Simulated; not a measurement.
`OC(F)[SiH](F)F` + H₂O → `O[C@@H](F)[Si@H](O)F` + H–F  (formal hydrolysis of the Si–F bond)

Computed with an electronic-structure code on PBE0-D4/def2-TZVP structures; ΔE is electronic, products minus reactants. CCSD(T)/CBS is the MP2 limit (def2-TZVPP, def2-QZVPP) plus CCSD(T) − MP2 in def2-TZVPP, frozen cores. This one scheme is used for every species. DFT in def2-TZVPP. B3LYP here is the variant with VWN-RPA as its local correlation; programs differ in this. Each species was taken in one conformer, which may not be the lowest.

```
    level  ΔE (kJ/mol)
r2SCAN-D4         35.5
 B3LYP-D4         36.5
   r2SCAN         36.1
    B3LYP         40.0
```

What does CCSD(T)/CBS give? (Estimate.)

The program gave: +36.0 kJ/mol. The listed levels differ from it by -0.5, 0.5, 0.1, 4.0 kJ/mol.

Largest T1 diagnostic among the species: 0.012.

The D4 term adds −3.5 kJ/mol with B3LYP and −1.9 kJ/mol with PBE0; it sums over pairs of atoms, weighted by their polarisabilities, and B3LYP, whose exchange is more repulsive, gets the larger term. In def2-TZVPP, CCSD(T) changes the Hartree–Fock value by −11.5 kJ/mol (the triples alone add −2.1 kJ/mol) and MP2 changes it by −12.8 kJ/mol.

CCSD(T)/CBS has its own doubt, a few kJ/mol and more with outer-core shells, so smaller differences from it don't rank the levels.

Wall times of runs on species here (2 to 10 atoms): CCSD(T)/def2-QZVPP single point (2 runs), 0.75 to 1.4 s each on 2 threads; CCSD(T)/def2-TZVPP single point (4 runs), 0.25 s to 4.2 min each on 2 to 4 threads. The processor was Arm Neoverse V1 (where recorded). Some hosts were shared, so the times are rough. The program was a development build.
